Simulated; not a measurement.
Valence configurations of Sg II (all share [Rn]). Method: scalar-relativistic Kohn-Sham, BLYP, spin-polarised, spherical densities, finite nucleus; open shells are filled with parallel spins first (spin-orbit coupling, left out, can overturn this in heavy ions); Fermi nuclear charge, rms radius 5.97 fm (estimated from 0.836 A^(1/3) + 0.57 fm); computed with a radial shooting solver on a logarithmic mesh with Libxc functionals. Energies are relative to 5f14 6d3 7s2; eigenvalues in eV for spin up.

valence               E (eV)  moment (Bohr magnetons)    e(5f)    e(6d)   e(7p)    e(7s)
5f14 6d3 7s2           0.000                        3  -38.643  -12.305       -  -14.565
5f14 6d2 7s2 7p1       5.919                        3  -42.343  -14.787  -8.236  -16.401
5f14 6d2.5 7s1 7p1.5   9.293                        5  -42.263  -15.152  -8.621  -16.902
5f14 6d2 7s1.5 7p1.5   9.373                        4  -43.228  -15.581  -8.717  -17.094
5f14 6d1 7s2 7p2      13.110                        3  -46.072  -17.195  -9.372  -18.134
5f13 6d4 7s2          28.008                        5  -44.693  -13.705       -  -15.180
5f13 6d3 7s2 7p1      35.189                        5  -48.519  -16.330  -8.457  -17.080
5f13 6d3 7s1 7p2      42.075                        7  -50.230  -17.872  -9.386  -18.420
5f13 6d2 7s2 7p2      43.758                        5  -52.353  -18.867  -9.608  -18.868
5f13 6d2.5 7s1 7p2.5  46.491                        7  -52.105  -19.103  -9.933  -19.280

NIST lists [Rn] 5f14 6d3 7s2 as the ground configuration; this level of theory agrees among the configurations tried. The energies are those of spherical high-spin densities, not of single terms.

Cost: 10 timed runs behind this needed 0.38 to 0.48 s of wall time each (median 0.4 s), on one thread (processor not recorded).
